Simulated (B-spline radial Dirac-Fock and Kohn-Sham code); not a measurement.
**Bk⁷³⁺: eigenvalues, ΔSCF and the reference**

System: Bk⁷³⁺ in the configuration [Ar] 3d6.

The density-functional columns are spherical, spin-unpolarised Dirac-Kohn-Sham results without Breit or QED terms: −ε is minus the orbital energy of the initial state and ΔSCF the difference of two total energies. The reference in the last column comes from ΔSCF Dirac-Fock with Breit, self-energy and vacuum polarisation, finite nucleus, configuration average. All numbers are from an atomic code on a B-spline grid, in eV; a selection of levels is shown. The Kohn-Sham columns are given as differences from the reference. For the 1s level of heavy atoms much of the gap between ΔSCF and the reference is the Breit and QED part, -887.1 eV here; for other levels the error of the functional can be larger.

```
level  LDA −ε − DF  LDA ΔSCF − DF  Dirac-Fock
   1s         -5.1         +893.7    137287.7
   2s       -214.3           +0.3     30832.9
2p1/2       -130.2         +139.5     29980.8
2p3/2       -181.2          +31.7     24993.5
   3s       -120.2          -31.9     11607.9
3p1/2        -82.2          +12.7     11245.3
3p3/2        -90.0           -6.6      9971.9
   3d        -85.9           +9.4      9342.5
```

Values without a named source are computed, but for edge energies of neutral atoms, which are taken from tables.
